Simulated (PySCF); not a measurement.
Species: C₇H₄FNO.
Atom-mapped SMILES: `[CH:1]#[C:2][C:3](=[CH2:4])[c:5]1[cH:6][o:7][n:8][c:9]1[F:10]` (hydrogens: H11 on C1; H12, H13 on C4; H14 on C6)

Structure optimised with GFN2-xTB, isolated species.

(1) List the bond lengths, angles and torsions at this level.

Answers

(1) 
```tsv
bond	length (Å)
C1≡C2	1.200
C2–C3	1.421
C3=C4	1.337
C3–C5	1.457
C5–C6	1.371
C6–O7	1.335
O7–N8	1.347
N8–C9	1.302
C9–F10	1.319
C5–C9	1.428
C1–H11	1.049
C4–H12	1.076
C4–H13	1.075
C6–H14	1.072
```

A selection of angles:
```tsv
angle	degrees
C2–C1–H11	179.6
C1–C2–C3	179.8
C2–C3–C4	121.1
C2–C3–C5	115.2
C4–C3–C5	123.6
C3–C4–H12	120.7
C3–C4–H13	122.2
H12–C4–H13	117.1
C3–C5–C6	128.5
C3–C5–C9	130.2
C6–C5–C9	101.3
C5–C6–O7	110.4
C5–C6–H14	131.9
O7–C6–H14	117.7
C6–O7–N8	109.6
O7–N8–C9	106.4
N8–C9–F10	121.0
C5–C9–N8	112.2
C5–C9–F10	126.8
```

Torsions: C2–C3–C5–C6 0° (synperiplanar).

N8 (pyridine-type nitrogen) is bent (angle 106.4°). The 10 heavy atoms lie in one plane (0.000 Å rms). Of the pairs four or more bonds apart, F10···H13 is among the closest relative to their van der Waals radii: 2.40 Å, 90 % of the sum of Bondi's values. The 5-membered ring C5–C6–O7–N8–C9 has internal angles of 101.3° to 112.2°; it is planar, 0.00 Å rms from its mean plane, widest ring torsion 0°. The C–C distances run from 1.200 Å (C1≡C2, drawn triple) to 1.457 Å (C3–C5, drawn single), a spread of 0.257 Å. O7 (ring oxygen) is bent (angle 109.6°).

Point group: Cs (tolerance 0.08 Å). Not checked by GFN2-xTB frequencies. The numbers are those of one conformer.

The numbers are calculated, not measured.

Timing: the PBE0/pcSseg-1 NMR shielding run behind this (14 atoms in its input) needed 49 s of wall time on one thread (processor not recorded).
